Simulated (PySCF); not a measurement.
Work out the structure from these simulated measurements.

Formula: C3H11NOSi4.

* Dipole: 3.91 D [PBE0/pcSseg-1]
* Rotational structure: rotational constants A, B, C: 0.895, 0.570, 0.464 GHz [GFN2-xTB]
* NMR, other nuclei: isotropic shieldings of nuclei other than C and H, by class: -92 (1 N), 302 (1 O), 376 (1 Si), 459 (1 Si), 462 (1 Si), 489 (1 Si) ppm [GIAO PBE0/pcSseg-1]
* 13C NMR: chemical shifts (computed TMS as zero) by class: 144.6 (1 C), 143.1 (1 C), 127.7 (1 C) ppm [GIAO PBE0/pcSseg-1]
* 1H NMR: chemical shifts (computed TMS as zero) by class: 6.62 (1 H), 6.41 (1 H), 6.21 (1 H), 3.78 (3 H), 3.69 (3 H), 3.25 (1 H), 1.94 (1 H) ppm [GIAO PBE0/pcSseg-1]

The electronic properties come from PySCF, for the isolated species, density fitting. Levels stand in brackets. The structure is a single GFN2-xTB conformer in the gas phase; no vibrational or solvent corrections. GFN2-xTB frequencies show an imaginary mode (36i cm⁻¹), so this geometry is no minimum at that level. Each NMR value is the plain mean over a class of atoms that symmetry, rotation or inversion makes alike.

Problem. Propose a structure and show how it fits.

Solution. Numbering: `[CH2:1]=[CH:2][Si@:3]([OH:4])([C:5]#[N:6])[SiH:7]([SiH3:8])[SiH3:9]`. Its formula, C3H11NOSi4, gives 3 degrees of unsaturation: 0 rings and 3 π bonds in the structure found. 3 carbons fall into 3 classes; from least to most shielded: alkene CH carbon [C2] (144.6 ppm), terminal =CH2 carbon [C1] (143.1 ppm), cyano carbon [C5] (127.7 ppm). Hydrogen classes from least to most shielded: 1 H on a terminal =CH2 carbon, C1 (6.62 ppm), 1 H on an alkene CH carbon, C2 (6.41 ppm), 1 H on a terminal =CH2 carbon, C1 (6.21 ppm), 3 H on an SiH3 silicon, Si9 (3.78 ppm), 3 H on an SiH3 silicon, Si8 (3.69 ppm), 1 H on an SiH silicon, Si7 (3.25 ppm), 1 H on a silanol oxygen, O4 (1.94 ppm). The other shieldings belong to: -92 ppm, cyano nitrogen [N6]; 302 ppm, silanol oxygen [O4]; 376 ppm, oxygen-bound silicon [Si3]; 459 ppm, SiH3 silicon [Si9]; 462 ppm, SiH3 silicon [Si8]; 489 ppm, SiH silicon [Si7]. The optimised geometry has point group C1 and is an asymmetric top. Structure: `C=C[Si@](O)(C#N)[SiH]([SiH3])[SiH3]`. Computed isomers that give other values at the same levels: `CCO[Si]1(C#N)[SiH2][SiH2][SiH2]1` (13C chemical shifts (computed TMS as zero) by class: 124.9 (1 C), 64.1 (1 C), 20.3 (1 C) ppm); `C#C[C@@H]1[SiH2]N[Si@H](O[SiH3])[SiH2]1` (13C chemical shifts (computed TMS as zero) by class: 86.5 (1 C), 71.6 (1 C), -1.0 (1 C) ppm); `C#C[C@@H]1[SiH2]N[Si@@H](O[SiH3])[SiH2]1` (13C chemical shifts (computed TMS as zero) by class: 90.0 (1 C), 72.1 (1 C), -1.6 (1 C) ppm). The assignments are read from this structure; whether some other isomer fits the data as well wasn't checked. The mirror image fits equally.

The values belong to the conformer `[CH2:1]=[CH:2][Si@:3]([OH:4])([C:5]#[N:6])[SiH:7]([SiH3:8])[SiH3:9]`: C1–C2–Si3–O4 -20°, C2–Si3–Si7–Si8 93°, H–O4–Si3–C2 -48°.

Time and hardware: 4 timed runs behind this (PBE0/pcSseg-1 NMR shielding; inputs of 20 atoms) needed 53 s to 2.1 min of wall time each, on one thread of Arm Neoverse N1 or Arm Neoverse V2. The hosts were shared with other jobs.
